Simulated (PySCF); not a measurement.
Isomers of C6H15NSi2.

All values: PBE0/pcSseg-1 (PySCF) at GFN2-xTB geometries, gas phase, one conformer each.

Question: Rank by LUMO energy, highest first.
A. `[CH3:1][CH:2]([CH3:3])[NH:4][Si@@H:5]1[CH:6]=[CH:7][CH2:8][SiH2:9]1` with C1–C2–N4–Si5 152°, C2–N4–Si5–C6 180°, N4–Si5–C6–C7 -132°, C6–C7–C8–Si9 7°, C7–C8–Si9–Si5 -8°, N4–Si5–Si9–C8 120°
B. `[NH2:1][CH2:2][C@@H:3]1[SiH2:4][CH:5]=[C:6]1[CH2:7][CH2:8][SiH3:9]` with H–N1–C2–C3 61° and -57°, N1–C2–C3–Si4 -69°, C5–C6–C7–C8 2°, C6–C7–C8–Si9 67°
C. `[CH3:1][Si@H:2]1[CH2:3][Si@H:4]([NH:5][CH:6]2[CH2:7][CH2:8]2)[CH2:9]1` with C3–Si4–N5–C6 76°, Si4–N5–C6–C7 176°
D. `[CH3:1][C@:2]12[CH2:3][C@:4]([N:5]([SiH3:6])[SiH3:7])([CH2:8]1)[CH2:9]2` with C3–C4–N5–Si6 -155°
E. `[CH3:1][CH2:2]/[CH:3]=[CH:4]/[Si@H:5]1[CH2:6][CH2:7][SiH2:8][NH:9]1` with C1–C2–C3–C4 -123°, C3–C4–Si5–C6 117°, C4–Si5–C6–C7 147°, Si5–C6–C7–Si8 -37°, C6–C7–Si8–N9 27°, C7–Si8–N9–Si5 -6°
F. `[CH3:1][N:2]([CH3:3])[C:4]1=[C:5]([CH2:6][SiH3:7])[CH2:8][SiH2:9]1` with C4–C5–C6–Si7 -105°

Answer: C (0.76 eV), D (0.40 eV), F (0.24 eV), B (-0.02 eV), E (-0.15 eV), A (-0.28 eV).

Question: Rank by HOMO–LUMO gap, lowest first.
A. `[CH3:1][C@:2]12[CH2:3][C@:4]([N:5]([SiH3:6])[SiH3:7])([CH2:8]1)[CH2:9]2` with C3–C4–N5–Si6 -155°
B. `[CH3:1][CH2:2]/[CH:3]=[CH:4]/[Si@H:5]1[CH2:6][CH2:7][SiH2:8][NH:9]1` with C1–C2–C3–C4 -123°, C3–C4–Si5–C6 117°, C4–Si5–C6–C7 147°, Si5–C6–C7–Si8 -37°, C6–C7–Si8–N9 27°, C7–Si8–N9–Si5 -6°
C. `[CH2:1]=[CH:2]/[C:3]([CH3:4])=[N:5]/[C@@H:6]([SiH3:7])[CH2:8][SiH3:9]` with C1–C2–C3–C4 177°, C3–N5–C6–Si7 90°, N5–C6–C8–Si9 58°
D. `[NH2:1][CH2:2][C@@H:3]1[SiH2:4][CH:5]=[C:6]1[CH2:7][CH2:8][SiH3:9]` with H–N1–C2–C3 61° and -57°, N1–C2–C3–Si4 -69°, C5–C6–C7–C8 2°, C6–C7–C8–Si9 67°
E. `[CH3:1]/[CH:2]=[CH:3]/[Si@@H:4]1[CH2:5][C@@H:6]([CH3:7])[SiH2:8][NH:9]1` with C2–C3–Si4–C5 90°, C3–Si4–C5–C6 -87°, Si4–C5–C6–C7 -165°, C5–C6–Si8–N9 30°, C6–Si8–N9–Si4 -10°
F. `[CH3:1][NH:2][CH2:3][C@@H:4]1[CH2:5][SiH2:6][CH:7]=[C:8]1[SiH3:9]` with C1–N2–C3–C4 178°, N2–C3–C4–C5 96°, C3–C4–C5–Si6 -153°, C4–C5–Si6–C7 23°, C5–Si6–C7–C8 -12°, C3–C4–C8–C7 148°

Answer: C (5.60 eV), F (6.43 eV), D (6.63 eV), B (6.76 eV), E (6.95 eV), A (7.11 eV).

Question: Rank by the highest IAO charge on any atom, highest value first.
A. `[CH2:1]=[CH:2]/[C:3]([CH3:4])=[N:5]/[C@@H:6]([SiH3:7])[CH2:8][SiH3:9]` with C1–C2–C3–C4 177°, C3–N5–C6–Si7 90°, N5–C6–C8–Si9 58°
B. `[NH2:1][CH2:2][C@@H:3]1[SiH2:4][CH:5]=[C:6]1[CH2:7][CH2:8][SiH3:9]` with H–N1–C2–C3 61° and -57°, N1–C2–C3–Si4 -69°, C5–C6–C7–C8 2°, C6–C7–C8–Si9 67°
C. `[CH3:1][C@:2]12[CH2:3][C@:4]([N:5]([SiH3:6])[SiH3:7])([CH2:8]1)[CH2:9]2` with C3–C4–N5–Si6 -155°
D. `[CH3:1][C:2]([CH3:3])=[CH:4][Si@@H:5]1[CH2:6][CH2:7][SiH2:8][NH:9]1` with C2–C4–Si5–C6 62°, C4–Si5–C6–C7 -150°, Si5–C6–C7–Si8 37°, C6–C7–Si8–N9 -27°, C7–Si8–N9–Si5 6°
E. `[CH3:1][CH2:2]/[CH:3]=[CH:4]/[Si@H:5]1[CH2:6][CH2:7][SiH2:8][NH:9]1` with C1–C2–C3–C4 -123°, C3–C4–Si5–C6 117°, C4–Si5–C6–C7 147°, Si5–C6–C7–Si8 -37°, C6–C7–Si8–N9 27°, C7–Si8–N9–Si5 -6°
F. `[CH3:1][CH:2]([CH3:3])[SiH2:4][CH2:5][SiH2:6][CH2:7][C:8]#[N:9]` with C1–C2–Si4–C5 63°, C2–Si4–C5–Si6 179°, Si4–C5–Si6–C7 64°, C5–Si6–C7–C8 56°

Answer: E (+1.022 e), D (+1.004 e), F (+0.795 e), C (+0.741 e), B (+0.715 e), A (+0.601 e).

All values together:

| SMILES | μ (D) | HOMO (eV) | LUMO (eV) | lowest IAO charge (e) | highest IAO charge (e) | lowest Hirshfeld charge (e) | highest Hirshfeld charge (e) |
| --- | --- | --- | --- | --- | --- | --- | --- |
| CN(C)C1=C(C[SiH3])C[SiH2]1 | 0.78 | -5.47 | 0.24 | -0.541 (C) | +0.708 (Si) | -0.170 (C) | +0.322 (Si) |
| C=C/C(C)=N/[C@@H]([SiH3])C[SiH3] | 1.57 | -6.77 | -1.18 | -0.528 (C) | +0.601 (Si) | -0.161 (C) | +0.307 (Si) |
| CC(C)N[Si@@H]1C=CC[SiH2]1 | 0.97 | -6.36 | -0.28 | -0.668 (N) | +0.742 (Si) | -0.237 (N) | +0.291 (Si) |
| CC(C)[SiH2]C[SiH2]CC#N | 3.58 | -8.09 | 0.38 | -0.826 (C) | +0.795 (Si) | -0.245 (C) | +0.363 (Si) |
| C[C@]12C[C@](N([SiH3])[SiH3])(C1)C2 | 0.83 | -6.70 | 0.40 | -0.763 (N) | +0.741 (Si) | -0.264 (N) | +0.344 (Si) |
| C/C=C/[Si@@H]1C[C@@H](C)[SiH2]N1 | 1.10 | -7.02 | -0.07 | -0.937 (N) | +1.019 (Si) | -0.329 (N) | +0.388 (Si) |
| CNC[C@@H]1C[SiH2]C=C1[SiH3] | 2.84 | -6.82 | -0.38 | -0.536 (C) | +0.735 (Si) | -0.163 (C) | +0.330 (Si) |
| C[Si@H]1C[Si@H](NC2CC2)C1 | 0.51 | -6.16 | 0.76 | -0.876 (C) | +1.030 (Si) | -0.273 (C) | +0.390 (Si) |
| CC(C)=C[Si@@H]1CC[SiH2]N1 | 1.32 | -6.83 | -0.26 | -0.942 (N) | +1.004 (Si) | -0.328 (N) | +0.383 (Si) |
| NC[C@@H]1[SiH2]C=C1CC[SiH3] | 0.63 | -6.65 | -0.02 | -0.568 (N) | +0.715 (Si) | -0.242 (N) | +0.324 (Si) |
| CC/C=C/[Si@H]1CC[SiH2]N1 | 1.22 | -6.91 | -0.15 | -0.942 (N) | +1.022 (Si) | -0.334 (N) | +0.383 (Si) |
| C=CCN[Si@H]1C[Si@@H](C)C1 | 0.98 | -6.71 | 0.25 | -0.859 (C) | +1.020 (Si) | -0.267 (C) | +0.384 (Si) |

Conformers: `[CH3:1][N:2]([CH3:3])[C:4]1=[C:5]([CH2:6][SiH3:7])[CH2:8][SiH2:9]1` with C4–C5–C6–Si7 -105°; `[CH2:1]=[CH:2]/[C:3]([CH3:4])=[N:5]/[C@@H:6]([SiH3:7])[CH2:8][SiH3:9]` with C1–C2–C3–C4 177°, C3–N5–C6–Si7 90°, N5–C6–C8–Si9 58°; `[CH3:1][CH:2]([CH3:3])[NH:4][Si@@H:5]1[CH:6]=[CH:7][CH2:8][SiH2:9]1` with C1–C2–N4–Si5 152°, C2–N4–Si5–C6 180°, N4–Si5–C6–C7 -132°, C6–C7–C8–Si9 7°, C7–C8–Si9–Si5 -8°, N4–Si5–Si9–C8 120°; `[CH3:1][CH:2]([CH3:3])[SiH2:4][CH2:5][SiH2:6][CH2:7][C:8]#[N:9]` with C1–C2–Si4–C5 63°, C2–Si4–C5–Si6 179°, Si4–C5–Si6–C7 64°, C5–Si6–C7–C8 56°; `[CH3:1][C@:2]12[CH2:3][C@:4]([N:5]([SiH3:6])[SiH3:7])([CH2:8]1)[CH2:9]2` with C3–C4–N5–Si6 -155°; `[CH3:1]/[CH:2]=[CH:3]/[Si@@H:4]1[CH2:5][C@@H:6]([CH3:7])[SiH2:8][NH:9]1` with C2–C3–Si4–C5 90°, C3–Si4–C5–C6 -87°, Si4–C5–C6–C7 -165°, C5–C6–Si8–N9 30°, C6–Si8–N9–Si4 -10°; `[CH3:1][NH:2][CH2:3][C@@H:4]1[CH2:5][SiH2:6][CH:7]=[C:8]1[SiH3:9]` with C1–N2–C3–C4 178°, N2–C3–C4–C5 96°, C3–C4–C5–Si6 -153°, C4–C5–Si6–C7 23°, C5–Si6–C7–C8 -12°, C3–C4–C8–C7 148°; `[CH3:1][Si@H:2]1[CH2:3][Si@H:4]([NH:5][CH:6]2[CH2:7][CH2:8]2)[CH2:9]1` with C3–Si4–N5–C6 76°, Si4–N5–C6–C7 176°; `[CH3:1][C:2]([CH3:3])=[CH:4][Si@@H:5]1[CH2:6][CH2:7][SiH2:8][NH:9]1` with C2–C4–Si5–C6 62°, C4–Si5–C6–C7 -150°, Si5–C6–C7–Si8 37°, C6–C7–Si8–N9 -27°, C7–Si8–N9–Si5 6°; `[NH2:1][CH2:2][C@@H:3]1[SiH2:4][CH:5]=[C:6]1[CH2:7][CH2:8][SiH3:9]` with H–N1–C2–C3 61° and -57°, N1–C2–C3–Si4 -69°, C5–C6–C7–C8 2°, C6–C7–C8–Si9 67°; `[CH3:1][CH2:2]/[CH:3]=[CH:4]/[Si@H:5]1[CH2:6][CH2:7][SiH2:8][NH:9]1` with C1–C2–C3–C4 -123°, C3–C4–Si5–C6 117°, C4–Si5–C6–C7 147°, Si5–C6–C7–Si8 -37°, C6–C7–Si8–N9 27°, C7–Si8–N9–Si5 -6°; `[CH2:1]=[CH:2][CH2:3][NH:4][Si@H:5]1[CH2:6][Si@@H:7]([CH3:8])[CH2:9]1` with C1–C2–C3–N4 -125°, C2–C3–N4–Si5 -81°, C3–N4–Si5–C6 -166°.

Timing: 12 timed runs behind this (PBE0/pcSseg-1 NMR shielding; inputs of 24 atoms) needed 58 s to 2.8 min of wall time each (median 1.7 min), on one thread of various AMD EPYC, Arm Neoverse and Intel Xeon processors (where recorded). Some hosts were shared with other jobs.
